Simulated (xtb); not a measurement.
xtb input (GFN1-xTB):

```bash
xtb mol.xyz --gfn 1 --sp --chrg 0 --uhf 1
```
mol.xyz:
```
9

O      1.94845223     0.02553750     0.07432533
C      0.61456654     0.13194393     0.02368166
C     -0.18789371     1.23010257    -0.00479442
C     -1.49318771     0.66455060    -0.05564181
C     -1.44304694    -0.67379156    -0.05630700
O     -0.08695554    -1.02318006    -0.00528463
H      2.19057778    -0.90971195     0.08175476
H      0.11701731     2.26003364     0.00881179
H     -2.14219768    -1.48601438    -0.08452274
```

End of the output:

```
         :::::::::::::::::::::::::::::::::::::::::::::::::::::
         ::                     SUMMARY                     ::
         :::::::::::::::::::::::::::::::::::::::::::::::::::::
         :: total energy             -19.344028753603 Eh    ::
         :: gradient norm              0.025899613367 Eh/a0 ::
         :: HOMO-LUMO gap              4.136308366001 eV    ::
         ::.................................................::
         :: SCC energy               -19.541325309884 Eh    ::
         :: -> electrostatic           0.063221348579 Eh    ::
         :: repulsion energy           0.200078629271 Eh    ::
         :: dispersion energy         -0.002782072990 Eh    ::
         :: halogen bond corr.         0.000000000000 Eh    ::
         :: add. restraining           0.000000000000 Eh    ::
         :: total charge              -0.000000000000 e     ::
         :::::::::::::::::::::::::::::::::::::::::::::::::::::

           -------------------------------------------------
          |                Property Printout                |
           -------------------------------------------------

    * Orbital Energies and Occupations

         #    Occupation            Energy/Eh            Energy/eV
      -------------------------------------------------------------
         1        2.0000           -0.8331807             -22.6720
       ...           ...                  ...                  ...
         4        2.0000           -0.6935757             -18.8732
         5        2.0000           -0.6699961             -18.2315
         6        2.0000           -0.6290276             -17.1167
         7        2.0000           -0.6242413             -16.9865
         8        2.0000           -0.5959335             -16.2162
         9        2.0000           -0.5829868             -15.8639
        10        2.0000           -0.5630731             -15.3220
        11        2.0000           -0.5629397             -15.3184
        12        2.0000           -0.5244553             -14.2712
        13        2.0000           -0.5087471             -13.8437
        14        2.0000           -0.4588920             -12.4871
        15        2.0000           -0.4061038             -11.0506
        16        1.0000           -0.3871786             -10.5357 (HOMO)
Note: The following floating-point exceptions are signalling: IEEE_DENORMAL
normal termination of xtb
        17                         -0.2351721              -6.3994 (LUMO)
        18                         -0.1855105              -5.0480
        19                         -0.1296475              -3.5279
        20                         -0.1026625              -2.7936
        21                         -0.0874853              -2.3806
        22                          0.0757385               2.0609
        23                          0.1316755               3.5831
        24                          0.1963044               5.3417
        25                          0.2259184               6.1476
        26                          0.3191325               8.6840
        27                          0.3409267               9.2771
       ...                                ...                  ...
        30                          0.7081073              19.2686
      -------------------------------------------------------------
                  HL-Gap            0.1520065 Eh            4.1363 eV
             Fermi-level           -0.3539083 Eh           -9.6303 eV

  Mulliken/CM5 charges         n(s)   n(p)   n(d)
     1O    -0.51161 -0.70613   1.683  4.829  0.000
     2C     0.45994  0.50216   0.946  2.594  0.000
     3C    -0.12797 -0.17366   1.038  3.090  0.000
     4C    -0.06539 -0.06745   1.216  2.849  0.000
     5C     0.15604  0.12871   1.005  2.839  0.000
     6O    -0.38428 -0.45530   1.704  4.680  0.000
     7H     0.37653  0.55445   0.623  0.000  0.000
     8H     0.05409  0.11167   0.946  0.000  0.000
     9H     0.04264  0.10555   0.957  0.000  0.000

Wiberg/Mayer (AO) data.
largest (>0.10) Wiberg bond orders for each atom

 ---------------------------------------------------------------------------
     #   Z sym  total        # sym  WBO       # sym  WBO       # sym  WBO
 ---------------------------------------------------------------------------
     1   8 O    2.050 --     2 C    1.055     7 H    0.845
     2   6 C    3.835 --     3 C    1.533     6 O    1.069     1 O    1.055
                             5 C    0.128
     3   6 C    3.954 --     2 C    1.533     4 C    1.271     8 H    0.975
     4   6 C    3.137 --     5 C    1.702     3 C    1.271
     5   6 C    3.849 --     4 C    1.702     6 O    0.979     9 H    0.973
                             2 C    0.128
     6   8 O    2.262 --     2 C    1.069     5 C    0.979
     7   1 H    0.871 --     1 O    0.845
     8   1 H    1.000 --     3 C    0.975
     9   1 H    1.009 --     5 C    0.973
 ---------------------------------------------------------------------------

Topologies differ in total number of bonds
Writing topology from bond orders to xtbtopo.mol

 dipole moment from electron density (au)
     X       Y       Z
   0.0853  -0.6989   0.0019  total (Debye):    1.790

           -------------------------------------------------
          | TOTAL ENERGY              -19.344028753603 Eh   |
          | GRADIENT NORM               0.025899613367 Eh/α |
          | HOMO-LUMO GAP               4.136308366001 eV   |
           -------------------------------------------------

------------------------------------------------------------------------
------------------------------------------------------------------------
 total:
 SCF:
```
